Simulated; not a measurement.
Reactions of CH₅FSiZn (`FC[SiH2][ZnH]`).

Calculated with an electronic-structure code (gas phase, PBE0-D4/def2-TZVP geometries, no zero-point term in ΔE). CCSD(T)/CBS adds triple-zeta CCSD(T) − MP2 to the extrapolated MP2 energy (def2 sets, frozen cores). This one scheme is used for every species. DFT in def2-TZVPP. Elements past krypton have def2 core potentials. For Br, In, Sn outer-core shells are correlated without core-valence functions, which leaves a few kJ/mol of doubt a bond. Scalar relativity is left out up to krypton. Each species was taken in one conformer, which may not be the lowest.

| reaction | CCSD(T)/CBS(def2) (eV) |
| --- | --- |
| `FC[SiH2][ZnH]` + HBr → `FC[SiH2]Br` + `[ZnH2]` | -0.75 |
| `FC[SiH2][ZnH]` + `NCF` → `FC[NH][ZnH]` + `FC[SiH3]` | -0.01 |
| `FC[SiH2][ZnH]` + `O[SiH2][CH2][SnH3]` → `FC[SiH2][SnH3]` + `O[SiH2][CH2][ZnH]` | -0.23 |
| `FC[SiH2][ZnH]` + `CB(C)[SiH2]F` → `FC[SiH2][SiH2]F` + `C[B](C)[ZnH]` | ? |
| `FC[SiH2][ZnH]` + `[OH][InH][SH]` → `[OH][InH][ZnH]` + `FC[SiH2]S` | ? |
| `FC[SiH2][ZnH]` + `C[SiH2]O` → `[CH3][ZnH]` + `O[SiH2][SiH2]CF` | 0.51 |
| `FC[SiH2][ZnH]` + `O[SiH2][SiH2]CF` → `O[SiH2][SiH2][ZnH]` + `FC[SiH2]CF` | -0.15 |
| `FC[SiH2][ZnH]` + CH₄ → `C[SiH2]CF` + `[ZnH2]` | 0.31 |
| `FC[SiH2][ZnH]` + `[BH2][Zn][S][SiH3]` → `[BH2][Zn][SiH2][ZnH]` + `FCS[SiH3]` | ? |
| `FC[SiH2][ZnH]` + `O[SiH3]` → `FC[SiH2]O[SiH3]` + `[ZnH2]` | -0.90 |

Problem. Fill in the missing values. (An estimate is asked.)

Solution. The calculation gave: `FC[SiH2][ZnH]` + `CB(C)[SiH2]F` → `FC[SiH2][SiH2]F` + `C[B](C)[ZnH]`: +0.45 eV; `FC[SiH2][ZnH]` + `[OH][InH][SH]` → `[OH][InH][ZnH]` + `FC[SiH2]S`: -0.16 eV; `FC[SiH2][ZnH]` + `[BH2][Zn][S][SiH3]` → `[BH2][Zn][SiH2][ZnH]` + `FCS[SiH3]`: +1.15 eV.

Largest T1 diagnostic: 0.017, for `[OH][InH][ZnH]`.

Wall-clock times of runs on species here (2 to 13 atoms): PBE0-D4/def2-TZVPP single point (28 runs), 0.25 to 7 s each on 2 to 4 threads, plus one NVIDIA H100 GPU for one of the runs; CCSD(T)/def2-TZVPP single point (18 runs), 0.55 s to 8.8 min each on 2 to 4 threads, plus one NVIDIA H100 GPU for one of the runs. They ran on various AMD EPYC, Arm Neoverse and Intel Xeon processors (where recorded). Some hosts and some GPUs were shared with other jobs. The program was a development build.
